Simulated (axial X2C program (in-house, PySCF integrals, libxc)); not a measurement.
Spin–orbit effects down a group: molecules with Ca (ions), MP2

Computed with an axial X2C code built on PySCF integrals, spin-free (one-electron X2C) or two-component (2c: spin–orbit coupling with atomic mean-field Coulomb and Gaunt terms, which also bring small scalar terms), in Dyall basis sets with cores contracted in-house; open shells are unrestricted.

Basis sets: At dyall-cv3z, Br dyall-cv3z, Ca dyall-cv3z, Cl dyall-av3z, F dyall-av3z, I dyall-cv3z. Frozen shells (counts by l): CaF⁺ Ca 3s2p, F 1s, 8 electrons correlated; CaCl⁺ Ca 3s2p, Cl 2s1p, 8 electrons correlated; CaBr⁺ Br 3s2p1d, Ca 3s2p, 8 electrons correlated; CaI⁺ I 4s3p2d, Ca 3s2p, 8 electrons correlated; CaAt⁺ At 5s4p3d1f, Ca 3s2p, 8 electrons correlated. Where the outer core of a metal is frozen, bonds come out longer and ionisation energies lower.

| molecule | spin-free state | Re (Å) | ωe (cm⁻¹) | De (eV) | 2c state | Re 2c (Å) | ωe 2c (cm⁻¹) | De 2c (eV) |
| --- | --- | --- | --- | --- | --- | --- | --- | --- |
| CaF⁺ | M_S = 0, Λ = 0 | 1.916 | 653.0 | 6.02 | Ω = 0 | 1.916 | 653.0 | 6.01 |
| CaCl⁺ | M_S = 0, Λ = 0 | 2.383 | 429.9 | 4.29 | Ω = 0 | 2.383 | 429.9 | 4.25 |
| CaBr⁺ | M_S = 0, Λ = 0 | 2.532 | 337.6 | 3.69 | Ω = 0 | 2.533 | 337.3 | 3.54 |
| CaI⁺ | M_S = 0, Λ = 0 | 2.757 | 286.5 | 3.05 | Ω = 0 | 2.760 | 285.0 | 2.77 |
| CaAt⁺ | M_S = 0, Λ = 0 | 2.842 | 260.2 | 2.74 | Ω = 0 | 2.865 | 247.1 | 2.02 |

**Question.** Work out the shifts from the spin-free to the two-component result.

**Answer.** 

```json
{"molecule": "CaF⁺", "2c state": "Ω = 0", "ΔRe (Å)": "0.000", "Δωe (cm⁻¹)": "0.0", "ΔDe (eV)": "-0.01"}
{"molecule": "CaCl⁺", "2c state": "Ω = 0", "ΔRe (Å)": "0.000", "Δωe (cm⁻¹)": "0.0", "ΔDe (eV)": "-0.04"}
{"molecule": "CaBr⁺", "2c state": "Ω = 0", "ΔRe (Å)": "0.001", "Δωe (cm⁻¹)": "-0.3", "ΔDe (eV)": "-0.15"}
{"molecule": "CaI⁺", "2c state": "Ω = 0", "ΔRe (Å)": "0.003", "Δωe (cm⁻¹)": "-1.5", "ΔDe (eV)": "-0.28"}
{"molecule": "CaAt⁺", "2c state": "Ω = 0", "ΔRe (Å)": "0.023", "Δωe (cm⁻¹)": "-13.1", "ΔDe (eV)": "-0.72"}
```

Shifts of one unit in the last digit are rounding.

Fragments in 2c: Ca+ + F, Ca+ + Cl, Br + Ca+, I + Ca+, At + Ca+. Each entry is the lowest single determinant of a limited PBE0 search at one distance. De goes to single-determinant-based atoms at the same level (for ions the charge split of lowest energy) and is withheld (n/a) where an atom does not fit its ground term or J level. Main or longest-lived isotopes.

Timing: 10 timed runs behind this (inputs of 2 atoms) needed 1.7 to 12 s of wall time each (median 3.9 s), on one thread of various Arm Neoverse processors (where recorded). Some hosts were shared with other jobs, which can slow a run.
